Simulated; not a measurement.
A set of 12 reactions (group exchange), with CCSD(T)/CBS values in kJ/mol:

| reaction | ΔE |
| --- | --- |
| `CN[Si](F)(F)NC` + `c1c[nH]cn1` → `Cc1ncc[nH]1` + `CN[Si](N)(F)F` | -61.1 |
| `BBC[SiH3]` + `CCCCl` → `BBCCCl` + `CC[SiH3]` | 29.2 |
| `[SiH3]C1=CN1` + `O/C([SiH3])=C/[SiH3]` → `[SiH3]C=C([SiH3])[SiH3]` + `OC1=CN1` | 35.3 |
| `[SiH3]/C=C/[SiH3]` + `O[SiH3]` → `O[SiH2]/C=C/[SiH3]` + SiH₄ | -8.2 |
| `BBC[SiH3]` + `[SiH3][CH2][InH2]` → `B[SiH2][CH2][InH2]` + `BC[SiH3]` | 11.5 |
| `OB(F)[SiH2]Br` + `CNCO` → `OCN[SiH2]Br` + `CB(O)F` | -160.9 |
| `BOCC` + `N[CH2][GaH][OH]` → `[BH2][GaH][OH]` + `CCOCN` | 180.8 |
| `BN(C)[SiH2][SiH3]` + `[SiH3]O[SiH2][SiH3]` → `B[SiH]([SiH3])O[SiH3]` + `CN[SiH2][SiH3]` | 172.3 |
| `N[SiH2][AlH2]` + `CBCF` → `CB[CH](F)[AlH2]` + `N[SiH3]` | -14.0 |
| `BN(C)[SiH2][SiH3]` + `OB1N[SiH2]1` → `C[SiH]1NB1O` + `BN[SiH2][SiH3]` | -73.3 |
| `O[SiH2]C[AsH2]` + `BC[SiH3]` → `[SiH3]CB[AsH2]` + `C[SiH2]O` | -51.7 |
| `CC[O][Hf]([Cl])([N](C)C)[N](C)C` + `C1=NC1` → `CC1C=N1` + `C[O][Hf]([Cl])([N](C)C)[N](C)C` | 3.7 |

Isolated molecules relaxed with PBE0-D4/def2-TZVP; ΔE leaves out vibrations. CCSD(T)/CBS is the MP2 limit (def2-TZVPP, def2-QZVPP) plus CCSD(T) − MP2 in def2-TZVPP, frozen cores. This one scheme is used for every species. Double bonds are as drawn, so ΔE can hold a change between cis and trans. DFT in def2-TZVPP. B3LYP here is the variant with VWN-RPA as its local correlation; programs differ in this. def2 core potentials past Kr. For As, Br, Ga, Hf, In outer-core shells are correlated without core-valence functions, which leaves a few kJ/mol of doubt a bond. Scalar relativity is left out up to krypton. Each species was taken in one conformer, which may not be the lowest.

Give the mean, mean absolute and largest difference (level minus CCSD(T)/CBS, kJ/mol) for: PBE-D4, r2SCAN-D4, B3LYP-D4, ωB97X-V, B2PLYP, r2SCAN, PBE0, HF/def2-TZVPP, MP2/def2-TZVPP, SCS-MP2/def2-TZVPP, CCSD/def2-TZVPP, HF/def2-QZVPP, MP2/def2-QZVPP, CCSD/CBS(def2). (An estimate is asked.)

Computed: 
```tsv
level	mean	mean absolute	largest
PBE-D4	-0.6	5.5	16.9
r2SCAN-D4	-1.9	3.5	8.0
B3LYP-D4	1.2	3.4	9.8
ωB97X-V	0.6	3.7	8.3
B2PLYP	1.1	2.7	9.0
r2SCAN	-1.9	3.6	8.4
PBE0	-1.0	5.0	-10.4
HF/def2-TZVPP	2.2	9.9	50.2
MP2/def2-TZVPP	0.2	3.6	9.5
SCS-MP2/def2-TZVPP	1.7	2.5	6.6
CCSD/def2-TZVPP	1.0	2.2	10.4
HF/def2-QZVPP	2.2	9.9	49.1
MP2/def2-QZVPP	-0.2	3.9	-9.5
CCSD/CBS(def2)	0.1	1.9	9.4
```

The largest T1 diagnostic in the set is 0.015, for `[BH2][GaH][OH]` (customary mark 0.02).

CCSD(T)/CBS is a level of theory with its own doubt, and the functionals carry their triple-zeta basis error, so these figures describe this set and don't rank the functionals.

Wall times of runs on species here (5 to 28 atoms): PBE-D4/def2-TZVPP single point (45 runs), 0.6 to 9.5 s each on 2 to 11 threads, plus one NVIDIA H100 GPU for 4 of the runs; r2SCAN-D4/def2-TZVPP single point (45 runs), 1.2 to 27 s each on 2 to 11 threads, plus one NVIDIA H100 GPU for 4 of the runs; CCSD(T)/def2-QZVPP single point (5 runs), 12 s to 1.9 min each on 2 to 4 threads, plus one NVIDIA H100 GPU for 3 of the runs; PBE0-D4/def2-TZVP vibrational analysis (31 runs), 9 s to 4.5 min each on 2 to 4 threads, plus one NVIDIA H100 GPU for one of the runs. They ran on various AMD EPYC, Arm Neoverse and Intel Xeon processors (where recorded). Some hosts and some GPUs were shared with other jobs. The program was a development build.
